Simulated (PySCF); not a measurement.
## Diatomics of Br with the halogens

MP2 with double-zeta basis sets in PySCF, for the lowest determinant that a PBE0 search found; no spin–orbit coupling. De refers to high-spin ground-configuration atoms.

```json
{"M": "F", "basis": "def2-SVP", "reference, frozen orbitals": "RHF, 10", "state (unpaired electrons)": "singlet (closed shell)", "Re (Å)": "1.788", "ωe (cm⁻¹)": "665", "De (eV)": "2.28"}
{"M": "Cl", "basis": "cc-pVDZ-PP/cc-pV(D+d)Z", "reference, frozen orbitals": "RHF, 9", "state (unpaired electrons)": "singlet (closed shell)", "Re (Å)": "2.164", "ωe (cm⁻¹)": "440", "De (eV)": "1.87"}
{"M": "I", "basis": "def2-SVP", "reference, frozen orbitals": "RHF, 13", "state (unpaired electrons)": "singlet (closed shell)", "Re (Å)": "2.506", "ωe (cm⁻¹)": "271", "De (eV)": "1.73"}
{"M": "At", "basis": "def2-SVP", "reference, frozen orbitals": "RHF, 13", "state (unpaired electrons)": "singlet (closed shell)", "Re (Å)": "2.610", "ωe (cm⁻¹)": "240", "De (eV)": "1.66"}
```

(1) By what factor does the well depth vary along the series?

The rows differ in basis set, which adds steps of its own.

Down a group the atoms grow and get heavier, so bonds lengthen and wavenumbers fall; this series shows no clear exception.

Correlated steps freeze the inner cores (9 to 13 orbitals); shallow outer-core shells are correlated. Correlated levels converge slowly with the basis: in double zeta they bind strong bonds too weakly, by up to about 1 eV, and carry superposition errors of some tenths. These are scalar-relativistic numbers at best; spin–orbit coupling would shift them, the dissociation energy most. Where the molecule has an RHF reference, its open-shell atoms are computed with UHF.

Results:

(1) At MP2 it runs from 1.66 eV (AtBr) to 2.28 eV (BrF), a factor of 1.37.
